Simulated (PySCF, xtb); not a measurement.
C5H5Cl, SMILES CC#CC(=C)Cl.

Harmonic wavenumbers (cm⁻¹) from GFN2-xTB in xtb at its own minimum, in rising order: 6, 95, 153, 267, 297, 315, 445, 519, 589, 681, 784, 859, 1017, 1021, 1040, 1229, 1374, 1388, 1445, 1446, 1657, 2364, 3003, 3006, 3012, 3118, 3156.

Q: What does PBE-D3(BJ)/def2-SVP run with PySCF give at its own minimum? (An estimate is asked for; the answer gives what the named calculation found.)

A: 24, 97, 150, 290, 336, 348, 491, 566, 598, 673, 764, 836, 986, 989, 1024, 1209, 1333, 1356, 1388, 1388, 1621, 2274, 2958, 3040, 3046, 3100, 3212. Paired by order, the mean absolute difference is 32 cm⁻¹ and the zero-point energies are 49.0 and 48.7 kcal/mol.
